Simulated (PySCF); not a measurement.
Steps of a relaxation of PtH2(CO)2

PtH2(CO)2 (singlet). PySCF 2.14.0, RKS BP86, Pt def2-SVP with ECP60, H def2-SVP, C def2-SVP, O def2-SVP; non-relativistic Hamiltonian with scalar-relativistic core potentials where named; density fitting; no spin-orbit coupling. Origin of the start: template. Columns: position (Å) and force (eV/Å). Energies are counted from the last step; some of the 11 steps are shown. Forces carry noise of the integration grid, about 0.01 to 0.03 eV/Å.

Run from Python with OMP_NUM_THREADS=2. Where DIIS fails, smearing, a level shift and second-order steps follow.
It took 32 s on 2 threads of Arm Neoverse V1, on a shared host, from the converged density of the start.

```xyz
7
step 0  E = 0.348 eV
Pt    0.2797    0.2797    0.0000     0.64    0.64    0.00
H     1.9997    0.2797    0.0000    -1.20    0.37    0.00
H     0.2797    1.9997    0.0000     0.37   -1.20    0.00
C    -1.6523    0.2797    0.0000    -0.30    0.83    0.00
O    -2.8023    0.2797    0.0000    -0.19   -0.14    0.00
C     0.2797   -1.6523    0.0000     0.83   -0.30    0.00
O     0.2797   -2.8023    0.0000    -0.14   -0.19    0.00
```

```xyz
7
step 3  E = 0.038 eV
Pt    0.2363    0.2363    0.0000    -0.15   -0.15    0.00
H     1.8425    0.4041    0.0000     0.08    0.03    0.00
H     0.4041    1.8425    0.0000     0.03    0.08    0.00
C    -1.7285    0.3776    0.0000    -0.35   -0.12    0.00
O    -2.8827    0.4144    0.0000     0.38    0.14    0.00
C     0.3776   -1.7285    0.0000    -0.12   -0.35    0.00
O     0.4144   -2.8827    0.0000     0.14    0.38    0.00
```

```xyz
7
step 7  E = 0.001 eV
Pt    0.1693    0.1693    0.0000    -0.03   -0.03    0.00
H     1.7753    0.3621    0.0000     0.01   -0.02    0.00
H     0.3621    1.7753    0.0000    -0.02    0.01    0.00
C    -1.7831    0.4048    0.0000    -0.14    0.08    0.00
O    -2.9106    0.6459    0.0000     0.13   -0.04    0.00
C     0.4048   -1.7831    0.0000     0.08   -0.14    0.00
O     0.6459   -2.9106    0.0000    -0.04    0.13    0.00
```

Q: Where does the relaxation end?

A: It converges at step 10 in C2v:
```xyz
7
step 10  E = 0
Pt    0.1623    0.1623    0.0000
H     1.7699    0.3475    0.0000
H     0.3475    1.7699    0.0000
C    -1.7884    0.4144    0.0000
O    -2.9115    0.6693    0.0000
C     0.4144   -1.7884    0.0000
O     0.6693   -2.9115    0.0000
```

Q: How did the contacts change?

A: 
```tsv
contact	start (Å)	end (Å)
Pt1–H2 (H)	1.720	1.618
Pt1–H3 (H)	1.720	1.618
Pt1–C4 (CO)	1.932	1.967
Pt1–C6 (CO)	1.932	1.967
```
